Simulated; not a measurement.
Results at the PBE0-D4/def2-TZVP geometry: ideal-gas entropy at 298 K and 1 bar (rigid rotor, harmonic PBE0-D4/def2-TZVP) 302 J/(mol·K); HOMO energy (B3LYP/def2-TZVPP) -6.19 eV; LUMO energy (B3LYP/def2-TZVPP) 0.36 eV.

Each molecule was computed in one conformer, which needn't be the lowest.

Question: Which molecule gave them?
A. `C/N=C(/O)F`
B. `N/C=C(\O)F`
C. `N/C(F)=C\O`
D. `C#CC#[C][AlH2]`

Answer: C. The others give `C/N=C(/O)F`: 307, -7.67, 0.58; `N/C=C(\O)F`: 307, -5.56, 0.38; `C#CC#[C][AlH2]`: 320, -7.28, -2.42.

B3LYP here is the variant with VWN-RPA as its local correlation; programs differ in this.

Wall-clock times of runs on species here: PBE0-D4/def2-TZVP vibrational analysis (4 runs), 69 s to 3.7 min each. They ran on 2 to 4 threads of Arm Neoverse N1 or Arm Neoverse V1 (where recorded). Some shared hosts; development build.
